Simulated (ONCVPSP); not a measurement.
## U (Z = 92), ONCV: configuration errors across variants

- Element: uranium
- Generator: ONCVPSP 4.0.1
- Type: optimised norm-conserving Vanderbilt (ONCV)
- Functional: PBE
- Relativity: scalar-relativistic
- Frozen core: [Xe] 4f14 5d10
- Valence charge: 14
- Reference configuration: 5f3 6s2 6p6 6d1 7s1 (charge +1)
- Partial waves: 6s+7s: rc 2.80 bohr, ncon 4, nbas 7, qcut 3.3 1/bohr, 2 projectors; 6p: rc 2.75 bohr, ncon 5, nbas 9, qcut 4.3 1/bohr, 1 projector; 6d: rc 4.00 bohr, ncon 3, nbas 7, qcut 3.5 1/bohr, 1 projector; 5f: rc 2.00 bohr, ncon 4, nbas 8, qcut 9.2 1/bohr, 1 projector
- Local potential: polynomial inside 1.50 bohr (lpopt 5, dvloc0 3 Ha)
- Core correction: none

All-electron excitation energies from the reference (eV): (1) 5f3 6s2 6p6 6d1 7s2 -6.706; (2) 5f3 6s2 6p6 6d1 7s0 12.048; (3) 5f3 6s2 6p6 6d0 7s0 30.194; (4) 5f3 6s2 6p6 6d0 7s2 7p1 -5.112.

2 further variants failed, have other tests or too few solved ones, and are left out.

Errors AE − PS in meV (a dash: test not solved or not reliable):

```csv
change,(1),(2),(3),(4),bound ghosts,GHOST(+) flags above zero
base,+2.4,-9.7,+32,+166,none,s
s: rc 1.9,+2.8,-8.3,+28,+171,none,s
p: qcut 6.4,+2.4,-9.8,+32,+75,none,s
d: nproj 3,-15,-39,+32,+166,none,"s, d"
d: rc 5.6,-6.0,-22,+220,+183,none,"s, d"
"p: ncon 4, nbas 8",+2.5,-9.5,+34,+208,none,s
"local potential polynomial inside 1.50 bohr (lpopt 5, dvloc0 6 Ha)",+2.3,-9.8,+32,+108,none,s
p: qcut 4.8,+2.4,-9.7,+32,+142,none,s
s: qcut 2.1; p: qcut 2.8; d: qcut 2.3; f: qcut 6,-4.8,-27,+210,+192,none,"s, d"
```

Q: Give the same row for: core correction Teter function, fcfact 2.25, rcfact 1.55.

A: +1.4, -13, +14, +162; bound ghosts: none; GHOST(+) flags above zero: s.

Timing: 10 timed runs behind this took 3.8 to 5.2 s of wall time each (median 4.1 s), on one thread (processor not recorded).
